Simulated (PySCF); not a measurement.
One of the candidates below gave these computed data.

All candidates are C5H14N2Si.

* 13C NMR: chemical shifts (computed TMS as zero) by class: 23.7 (1 C), 11.0 (2 C), 5.8 (1 C), -1.1 (1 C) ppm [GIAO PBE0/pcSseg-1]
* 1H NMR: chemical shifts (computed TMS as zero) by class: 0.97 (3 H), 0.29 (2 H), 0.13 (4 H), 0.05 (2 H), 0.02 (3 H) ppm [GIAO PBE0/pcSseg-1]
* Dipole: 0.22 D [PBE0/pcSseg-1]
* NMR, other nuclei: isotropic shieldings of nuclei other than C and H, by class: 250 (2 N), 354 (1 Si) ppm [GIAO PBE0/pcSseg-1]
* Rotational structure: rotational constants A, B, C: 2.154, 1.317, 1.226 GHz [GFN2-xTB]

Electronic properties: PySCF, gas phase, density fitting. Levels stand in brackets. Geometry: GFN2-xTB, one conformer, isolated molecule. NMR values are class means; diastereotopic atoms form classes of their own.

**Question.** Which candidate is it?
A. `NC[C@@H]1CCN([SiH3])C1`
B. `CCCN1CCN[SiH2]1`
C. `[H]/N=C/[C@@](C)(NC)[SiH2]C`
D. `CC1([Si](C)(N)N)CC1`
E. `CC/C(C)=N\N(C)[SiH3]`

**Answer.** D. It is `CC1([Si](C)(N)N)CC1`. Numbering: `[CH3:1][C:2]1([Si:3]([CH3:4])([NH2:5])[NH2:6])[CH2:7][CH2:8]1`. Its formula, C5H14N2Si, gives 1 degree of unsaturation: 1 ring and 0 π bonds in the structure found. 5 carbons fall into 4 classes; from least to most shielded: methyl carbon [C1] (23.7 ppm), three-membered-ring carbon [C7/C8] (11.0 ppm, 2 C), ring sp3 carbon bound to silicon [C2] (5.8 ppm), Si-methyl carbon [C4] (-1.1 ppm). Hydrogen classes from least to most shielded: 3 H on a methyl carbon, C1 (0.97 ppm, a mean of values up to 1.4 ppm apart in this geometry), 2 H on 2 three-membered-ring carbons, C7/C8 (0.29 ppm), 4 H on 2 silicon-bound nitrogens, N5/N6 (0.13 ppm, a mean of values up to 0.7 ppm apart in this geometry), 2 H on 2 three-membered-ring carbons, C7/C8 (0.05 ppm), 3 H on an Si-methyl carbon, C4 (0.02 ppm). The other shieldings belong to: 250 ppm, silicon-bound nitrogen [N5/N6]; 354 ppm, four-coordinate silicon [Si3]. The optimised geometry has point group C1 and is an asymmetric top.

The others, at the same levels:
- `NC[C@@H]1CCN([SiH3])C1` fails: it has 5 carbon classes against 4; its computed 13C shifts are 56.1 (1 C), 54.6 (1 C), 53.8 (1 C), 45.5 (1 C), 36.2 (1 C) ppm, 1H shifts are 4.64 (3 H), 3.09 (1 H), 3.08 (1 H), 2.92 (1 H), 2.88 (1 H), 2.78 (1 H), 2.73 (1 H), 2.29 (1 H), 1.89 (1 H), 1.20 (1 H), 0.60 (2 H) ppm and rotational constant A is 3.250 GHz (against 2.154 GHz).
- `CC/C(C)=N\N(C)[SiH3]` fails: it has 5 carbon classes against 4; its computed 13C shifts are 141.7 (1 C), 52.2 (1 C), 29.5 (1 C), 27.9 (1 C), 16.0 (1 C) ppm, 1H shifts are 4.93 (3 H), 3.34 (3 H), 2.28 (2 H), 1.99 (3 H), 1.15 (3 H) ppm and rotational constant A is 2.261 GHz (against 2.154 GHz).
- `[H]/N=C/[C@@](C)(NC)[SiH2]C` fails: it has 5 carbon classes against 4; its computed 13C shifts are 180.8 (1 C), 56.7 (1 C), 32.2 (1 C), 16.3 (1 C), -9.1 (1 C) ppm, 1H shifts are 10.43 (1 H), 8.38 (1 H), 4.17 (1 H), 3.55 (1 H), 2.65 (1 H), 2.40 (3 H), 1.33 (3 H), 0.32 (3 H) ppm and smallest rotational constant is 1.082 GHz (against 1.226 GHz).
- `CCCN1CCN[SiH2]1` fails: it has 5 carbon classes against 4; its computed 13C shifts are 57.0 (1 C), 55.8 (1 C), 47.6 (1 C), 28.4 (1 C), 14.5 (1 C) ppm, 1H shifts are 5.20 (2 H), 3.45 (2 H), 3.01 (2 H), 2.86 (2 H), 1.69 (2 H), 1.11 (3 H), -0.15 (1 H) ppm and rotational constant A is 3.963 GHz (against 2.154 GHz).

Each candidate is one conformer, not necessarily the lowest. The conformers computed, where there is a choice (atom-mapped SMILES and torsion angles):
- `[CH3:1][C:2]1([Si:3]([CH3:4])([NH2:5])[NH2:6])[CH2:7][CH2:8]1`: C1–C2–Si3–C4 -64°, H–N5–Si3–C2 -51°, H–N5–Si3–C2 174°, H–N6–Si3–C2 72°, H–N6–Si3–C2 -65°
- `[CH3:1][CH2:2]/[C:3]([CH3:4])=[N:5]\[N:6]([CH3:7])[SiH3:8]`: C1–C2–C3–C4 84°, C3–N5–N6–C7 -172°
- `[H]/[N:6]=[CH:5]/[C@:3]([NH:2][CH3:1])([CH3:4])[SiH2:7][CH3:8]`: C1–N2–C3–C4 47°, N2–C3–C5–N6 -15°, N2–C3–Si7–C8 -61°

The conformers of `NC[C@@H]1CCN([SiH3])C1` and `CCCN1CCN[SiH2]1` aren't listed.

Time and hardware: 5 timed runs behind this (PBE0/pcSseg-1 NMR shielding; inputs of 22 atoms) needed 38 to 74 s of wall time each (median 59 s), on one thread of Arm Neoverse N1 or Arm Neoverse V1 (where recorded). Some hosts were shared with other jobs.
